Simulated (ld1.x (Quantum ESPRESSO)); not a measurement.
# Logarithmic derivatives: gallium (Ga), TM

- Element: gallium (Ga)
- Generator: ld1.x (Quantum ESPRESSO) 7.5
- Type: norm-conserving Troullier–Martins (Kleinman–Bylander form)
- Functional: LDA (PZ)
- Relativity: scalar-relativistic
- Frozen core: [Ne] 3s2
- Valence charge: 19
- Reference configuration: 3p6 3d10 4s2 4p1
- Partial waves: 4s (bound): rc 1.85 bohr; 3p (bound): rc 0.85 bohr; 3d (bound): rc 1.00 bohr
- Local potential: all-electron potential smoothed inside 0.95 bohr (lloc = -2)
- Core correction: a·sin(br)/r model core, default radius (core density twice the valence density)

Occupied shells without a wave of their own: 4p. They enter only through the test configuration that unscreens the potential, and ld1.x also counts them in the model core charge.

The phase is arctan(r·u′/u) with u = r·R(r), unwrapped; energies in Ry, scanned from -9 to 5 Ry. A pole is an energy at which the radial function vanishes at the test radius. The pseudo phase is shifted by a multiple of π to meet the all-electron one at the reference energy, and phase errors are pseudo minus all-electron; the curves can meet again beyond the range given. Levels narrower than the energy grid can be missing from the lists of poles.

Problem. For each channel, where are the poles, and over which energies does the pseudopotential scatter like the atom?

Solution.

```csv
channel,radius (bohr),reference energy (Ry),"poles, all-electron","poles, pseudo",unbroken range about the reference energy with phases within 0.05 rad,phase error 1 Ry above the reference energy (rad)
s,2.01,-0.67,2.68,"-2.28, 2.74",above -2.0,+0.005
p,2.01,-7.25,"-7.22, 4.17","-7.22, 4.24",the whole range,+0.000
d,2.01,-1.43,-1.26,-1.26,below 2.2,+0.001
```

Note: ghost state, extra bound levels that the all-electron valence spectrum of the same l lacks: s at -31.4 eV. A true bound ghost makes a file unfit for plane-wave use. ld1.x takes every shell without a wave as core, so the model core holds the 4p electrons as well and exchange and correlation see them twice. This cancels in the reference configuration, but the file is broken for other ones, and its errors say nothing about a proper core correction.

Phases in the s channel:

| E (Ry) | all-electron | pseudo |
| --- | --- | --- |
| -9.00 | 1.390 | 4.529 |
| -8.76 | 1.387 | 4.526 |
| -8.52 | 1.383 | 4.522 |
| -8.28 | 1.380 | 4.519 |
| -8.04 | 1.376 | 4.515 |
| -7.80 | 1.373 | 4.511 |
| -7.56 | 1.368 | 4.507 |
| -7.32 | 1.364 | 4.503 |
| -7.08 | 1.360 | 4.498 |
| -6.84 | 1.355 | 4.493 |
| -6.60 | 1.349 | 4.488 |
| -6.36 | 1.344 | 4.482 |
| -6.12 | 1.338 | 4.476 |
| -5.88 | 1.331 | 4.470 |
| -5.64 | 1.324 | 4.462 |
| -5.40 | 1.317 | 4.454 |
| -5.16 | 1.308 | 4.446 |
| -4.92 | 1.299 | 4.436 |
| -4.68 | 1.289 | 4.425 |
| -4.44 | 1.277 | 4.413 |
| -4.20 | 1.265 | 4.399 |
| -3.96 | 1.250 | 4.384 |
| -3.72 | 1.234 | 4.366 |
| -3.48 | 1.214 | 4.345 |
| -3.24 | 1.192 | 4.319 |
| -3.00 | 1.166 | 4.288 |
| -2.76 | 1.134 | 4.245 |
| -2.52 | 1.095 | 4.171 |
| -2.28 | 1.046 | 1.387 |
| -2.04 | 0.982 | 1.028 |
| -1.80 | 0.897 | 0.921 |
| -1.56 | 0.781 | 0.795 |
| -1.32 | 0.615 | 0.624 |
| -1.08 | 0.378 | 0.382 |
| -0.84 | 0.056 | 0.057 |
| -0.60 | -0.312 | -0.312 |
| -0.36 | -0.641 | -0.640 |
| -0.12 | -0.888 | -0.884 |
| 0.12 | -1.060 | -1.056 |
| 0.36 | -1.181 | -1.176 |
| 0.60 | -1.269 | -1.264 |
| 0.84 | -1.336 | -1.330 |
| 1.08 | -1.387 | -1.382 |
| 1.32 | -1.429 | -1.424 |
| 1.56 | -1.463 | -1.458 |
| 1.80 | -1.492 | -1.487 |
| 2.04 | -1.517 | -1.512 |
| 2.28 | -1.539 | -1.534 |
| 2.52 | -1.559 | -1.554 |
| 2.76 | -1.577 | -1.573 |
| 3.00 | -1.593 | -1.589 |
| 3.24 | -1.609 | -1.605 |
| 3.48 | -1.624 | -1.620 |
| 3.72 | -1.638 | -1.635 |
| 3.96 | -1.653 | -1.649 |
| 4.20 | -1.667 | -1.664 |
| 4.44 | -1.681 | -1.678 |
| 4.68 | -1.695 | -1.693 |
| 4.92 | -1.710 | -1.709 |

The run behind this needed 3.4 s on one thread (processor not recorded).
